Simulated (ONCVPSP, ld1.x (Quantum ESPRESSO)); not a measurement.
**Pseudopotentials across the periodic table**

Generated with ld1.x 7.5 (TM, RRKJ, ultrasoft, PAW), atompaw 4.2 or ONCVPSP 4.0.1. The cutoff is in Ry: for ld1.x and atompaw files where the sum of valence levels is converged to 10 mRy in a Bessel basis, for ONCV files where the hardest occupied wave has 1 mHa per electron of residual kinetic energy. The error is the largest all-electron minus pseudo excitation energy over each file’s own four to seven test configurations (ionisations up to +4, promotions, holes and added fractions of an electron), all of which were solved. The labels leave out finer settings (local radius, basis sizes, second energies), which also bear on the numbers. Spin-polarised tests are not counted. The rows are a selection from randomly drawn settings: files with unsolved tests, undetermined cutoffs or missed reference levels are left out.

A true bound ghost makes a file unfit for plane-wave use even where its test errors are small: the radial tests pick states by their node count and pass the ghost by.

```tsv
element	potential	cutoff (Ry)	largest error (meV)	bound ghosts
Ag	PAW, PBEsol, scalar-relativistic, rc 2.85/2.25/1.95 (spd), local smoothed, core correction yes, reference 4d10 5s0 5p0	30	-369	p, s
In	RRKJ, PBE, fully relativistic, rc 1.80/2.80/1.50 (spd), local s, core correction no, reference 4d10 5s1 5p2	70	-161	none
Hf	ONCV, LDA (Perdew-Zunger), scalar-relativistic, rc 2.15/2.10/2.45 (spd), local smoothed, core correction yes, reference 5s2 5p6 5d2 6s1 6p1, qcut 5.7/7.4/6.3, projectors 2/3/2	25	-2.7	none
Os	TM, PBE, scalar-relativistic, rc 1.95/4.15/1.55 (spd), local s, core correction yes, reference 5d7 6s1 6p0	35	-358	none
Bi	ONCV, PBE, scalar-relativistic, rc 1.75/1.75/1.80 (spd), local s, core correction yes, reference 5p6 5d10 6s1 6p4, qcut 3.3/7.7/8.5, projectors 0/2/2	52	-517	none
```

Task: Fill in the row for Ra: TM, PBE, scalar-relativistic, rc 3.30/4.05/3.75 (spd), local smoothed, core correction no, reference 6d0 7s0.5 7p0.

Result: cutoff 6 Ry, largest error +496 meV, bound ghosts: s, p.

Task: Fill in the row for Sn: TM semilocal, PBE, scalar-relativistic, rc 2.05/2.60 (sp), local p, core correction yes, reference 5s2 5p2.

Result: cutoff 21 Ry, largest error -344 meV, bound ghosts: none.

Time and hardware: 7 timed runs behind this needed 1.9 to 6.6 s of wall time each (median 4 s), on one thread (processor not recorded).
